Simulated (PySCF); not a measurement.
BCl, charge +1, doublet, geometry from GFN2-xTB (the spin is typed, not shown lowest); PBE/6-31G*, IEF-PCM(2-propanol) (PySCF).

Input for PySCF:
```python
from pyscf import gto, scf, dft, solvent

mol = gto.Mole()
mol.atom = '''
    B    -0.000000   -0.000000   -1.165988
    Cl    0.000000    0.000000    0.342938
'''
mol.basis = '6-31g*'
mol.charge = 1
mol.spin = 1
mol.verbose = 4
mol.build()

mf = dft.UKS(mol)
mf.xc = 'pbe'
mf = mf.PCM()
mf.with_solvent.method = 'IEF-PCM'
mf.with_solvent.eps = 19.264
mf.with_solvent.vdw_scale = 1.4
mf.kernel()
```

The log (banner, timings and long lists left out):

```
PySCF version 2.14.0

[INPUT] verbose = 4
[INPUT] num. atoms = 2
[INPUT] num. electrons = 21
[INPUT] charge = 1
[INPUT] spin (= nelec alpha-beta = 2S) = 1
[INPUT] symmetry False subgroup None
[INPUT] Mole.unit = angstrom
[INPUT] Symbol           X                Y                Z      unit          X                Y                Z       unit  Magmom
[INPUT]  1 B      0.000000000000   0.000000000000  -1.165988000000 AA    0.000000000000   0.000000000000  -2.203397984529 Bohr   0.0
[INPUT]  2 Cl     0.000000000000   0.000000000000   0.342938000000 AA    0.000000000000   0.000000000000   0.648058897706 Bohr   0.0

nuclear repulsion = 29.8093232724468
number of shells = 14
number of NR pGTOs = 78
number of NR cGTOs = 32
basis = 6-31g*
ecp = {}

******** <class 'pyscf.solvent._attach_solvent.PCMUKS'> ********
method = PCMUKS
initial guess = minao
damping factor = 0
level_shift factor = 0
DIIS = <class 'pyscf.scf.diis.CDIIS'>
diis_start_cycle = 1
diis_space = 8
diis_damp = 0
SCF conv_tol = 1e-09
SCF conv_tol_grad = None
SCF max_cycles = 50
direct_scf = True
direct_scf_tol = 1e-13
number electrons alpha = 11  beta = 10
XC library pyscf.dft.libxc version 7.1.2
    S. Lehtola, C. Steigemann, M. J. T. Oliveira, and M. A. L. Marques,  SoftwareX 7, 1–5 (2018)
XC functionals = pbe
    J. P. Perdew, K. Burke, and M. Ernzerhof,  Phys. Rev. Lett. 77, 3865 (1996)
    J. P. Perdew, K. Burke, and M. Ernzerhof,  Phys. Rev. Lett. 78, 1396 (1997)
    J. P. Perdew, K. Burke, and M. Ernzerhof,  Phys. Rev. Lett. 77, 3865 (1996)
    J. P. Perdew, K. Burke, and M. Ernzerhof,  Phys. Rev. Lett. 78, 1396 (1997)
radial grids:
    Treutler-Ahlrichs [JCP 102, 346 (1995); DOI:10.1063/1.469408] (M4) radial grids

becke partition: Becke, JCP 88, 2547 (1988); DOI:10.1063/1.454033
pruning grids: <function nwchem_prune>
grids dens level: 3
symmetrized grids: False
atomic radii adjust function: <function treutler_atomic_radii_adjust>
small_rho_cutoff = 0
******** <class 'pyscf.solvent.pcm.PCM'> (In testing) ********

WARN: PCM is an experimental feature. It is still in testing.
Features and APIs may be changed in the future.

lebedev_order = 29 (302 grids per sphere)
eps = 19.264
frozen = False
Set gradient conv threshold to 3.16228e-05
tot grids = 32928
PCM E_diel = -1.06535233230246e-05
Solvent Energy = -1.06535233230246e-05
init E= -485.034695196246

PCM E_diel = -0.0867370465192045
Solvent Energy = -0.0867370465192045
cycle= 1 E= -484.431332496132  delta_E= 0.603  |g|= 0.137  |ddm|= 1.28
PCM E_diel = -0.0892344786516546
Solvent Energy = -0.0892344786516546
cycle= 2 E= -484.423802709253  delta_E= 0.00753  |g|= 0.191  |ddm|= 0.49
PCM E_diel = -0.086738339853738
Solvent Energy = -0.086738339853738
cycle= 3 E= -484.446152025478  delta_E= -0.0223  |g|= 0.0668  |ddm|= 0.277
PCM E_diel = -0.0867612484360916
Solvent Energy = -0.0867612484360916
cycle= 4 E= -484.448917704874  delta_E= -0.00277  |g|= 0.00229  |ddm|= 0.0814
PCM E_diel = -0.0867614342577917
Solvent Energy = -0.0867614342577917
cycle= 5 E= -484.448926285758  delta_E= -8.58e-06  |g|= 0.000668  |ddm|= 0.00647
PCM E_diel = -0.0867603245731381
Solvent Energy = -0.0867603245731381
cycle= 6 E= -484.44892696448  delta_E= -6.79e-07  |g|= 0.000355  |ddm|= 0.00173
PCM E_diel = -0.0867602860362941
Solvent Energy = -0.0867602860362941
cycle= 7 E= -484.448927096853  delta_E= -1.32e-07  |g|= 8.43e-05  |ddm|= 0.000715
PCM E_diel = -0.0867600747165629
Solvent Energy = -0.0867600747165629
cycle= 8 E= -484.448927106468  delta_E= -9.61e-09  |g|= 8.04e-06  |ddm|= 0.000241
PCM E_diel = -0.0867601052090395
Solvent Energy = -0.0867601052090395
cycle= 9 E= -484.448927106514  delta_E= -4.66e-11  |g|= 5.84e-07  |ddm|= 1.33e-05
PCM E_diel = -0.0867601002092856
Solvent Energy = -0.0867601002092856
Extra cycle  E= -484.448927106513  delta_E= 9.09e-13  |g|= 1.04e-06  |ddm|= 1.95e-06
converged SCF energy = -484.448927106513  <S^2> = 0.75756743  2S+1 = 2.0075532
```
